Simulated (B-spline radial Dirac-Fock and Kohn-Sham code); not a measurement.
**Elastic scattering of 36.4 keV electrons by atomic darmstadtium**

The computed values come from a radial B-spline solver: relativistic (Dirac) partial waves in the static field of the Dirac-Fock atom with Furness-McCarthy exchange, without polarisation or absorption potentials.

The run's input, task.json:

```json
{"items": [{
  "Z": 110,
  "q": 0,
  "cfg": [[1, 0, 2], [2, 0, 2], [2, 1, 6], [3, 0, 2], [3, 1, 6], [3, 2, 10], [4, 0, 2], [4, 1, 6], [4, 2, 10], [4, 3, 14], [5, 0, 2], [5, 1, 6], [5, 2, 10], [5, 3, 14], [6, 0, 2], [6, 1, 6], [6, 2, 9], [7, 0, 1]],
  "A": 282,
  "rrms": 6.0522,
  "do": "elastic",
  "energies": [[36400.0, 0]],
  "theta": [0, 0.5, 1, 2, 4, 8, 12, 16, 24, 32, 45, 60, 75, 90, 105, 120, 135, 150, 165, 180]
}]}
```

Run with: `python xray2_run.py task.json out`

```
θ (°)  dσ/dΩ (a₀²/sr)  Sherman function
    0             505             0.000
  0.5             435             0.000
    1             296             0.000
    2             109             0.000
    4            19.6             0.000
    8            2.44             0.001
   12           0.721             0.004
   16           0.294             0.005
   24          0.0862            -0.010
   32          0.0368            -0.037
   45          0.0126            -0.017
   60         0.00473             0.183
   75         0.00224             0.346
   90         0.00142             0.079
  105         0.00127            -0.425
  120         0.00144            -0.634
  135         0.00173            -0.559
  150         0.00203            -0.384
  165         0.00223            -0.191
  180         0.00231             0.000
```

The total elastic cross section is 1.96 a₀², the first transport cross section 0.0391 a₀² and the second, weighted with (3/2) sin²θ, 0.0700 a₀². The mean deflection is ⟨1 − cos θ⟩ = 0.0199, and 0.50 % of the collisions scatter beyond 90°.

On this grid of angles the cross section has a minimum near 105°.
